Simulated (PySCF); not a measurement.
Calculation: PBE-D3(BJ)/def2-TZVP // TPSS-D3(BJ)/def2-SVP (PySCF 2.14.0). Gas-phase values, no solvent. One relaxed conformer stands for a flexible species; it need not be the lowest. 

Reference species: [Pt(CO)4] (neutral, multiplicity 1).

| Property | Result |
|---|---|
| HOMO | -6.70 eV |
| LUMO | -2.27 eV |

Changed species: [Pt(CO)3(S(CH3)2)] (L = S(CH3)2; the reference has L = CO).

Task: Give the shifts of the HOMO and LUMO.

Result: the HOMO rises by 1.24 eV, to -5.46 eV; the LUMO falls by 0.34 eV, to -2.61 eV.
